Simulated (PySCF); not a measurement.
Compounds:
1. `InChI=1S/C4H11NSi/c1-3-5(6)4-2/h3H,1,4H2,2,6H3`
2. SMILES O=[N+]([O-])c1cccc(F)c1, C6H4FNO2
3. SMILES C=CCN(C)[SiH3], C4H11NSi
4. SMILES C1([SiH2]N)CCC1, C4H11NSi
5. SMILES C=Cc1cnc(Cl)n1[SiH3], C5H7ClN2Si
6. `C[C@@H]1CC[Si@@H]1N`, C4H11NSi

No solvent, fast rotation and ring inversion assumed for equivalent nuclei, one conformer, non-relativistic. GFN2-xTB geometry; NMR shieldings at PBE0/pcSseg-1/GIAO; PySCF 2.14.0 with density-fitted response routines.

Chemical shifts δ = σref − σ; ¹H (σref 31.72) and ¹³C (σref 186.93) against TMS, all at this level. Shifts are as computed. Against solution values, carbons near 30 ppm lie about +3 ppm off and those near 130 ppm about +5 ppm; carbons on Cl a further +6 ppm. Of 1211 compounds with measured shifts, 218 miss one by over three times the rms of a fit or turn the order of signals round; such compounds aren't used in these exercises. Carbons bonded to Cl come out too deshielded. OH and NH positions are gas-phase values without hydrogen bonding to other molecules.

(1) Which show a ¹H signal between 3 and 4.5 ppm from a carbon-bound hydrogen?

(2) Which show a ¹³C signal between 100 and 160 ppm?

(3) Which show a ¹³C signal between 160 and 185 ppm?

(4) Which give exactly 5 ¹³C signals?

Results:

(1) 1 (4.04, 3.98, 3.26: hydrogen on a β carbon of an enol-ether or enamine type C=C, hydrogen on an sp3 CH2 bonded to N); 3 (3.42: hydrogen on an allylic sp3 CH2 bonded to N).

(2) 1 (145.4: alkene carbon bearing nitrogen); 2 (152.9, 135.7, 128.9, 127.1: aromatic carbon bearing nitrogen, aromatic CH); 3 (150.1, 123.6: alkene CH, terminal =CH2 carbon); 5 (143.4, 139.9, 135.0, 131.0: aromatic carbon bearing chlorine, substituted aromatic carbon next to a ring nitrogen, aromatic CH next to a ring nitrogen, alkene CH).

(3) 2 (172.5: aromatic carbon bearing fluorine).

(4) 5 (δ 143.4, 139.9, 135.0, 131.0, 116.9).

Cost: 6 timed runs behind this (PBE0/pcSseg-1 NMR shielding; inputs of 14 to 17 atoms) took 16 to 65 s of wall time each (median 24 s), on one thread of various Arm Neoverse and Intel Xeon processors (where recorded). Some hosts were shared with other jobs, which can slow a run.
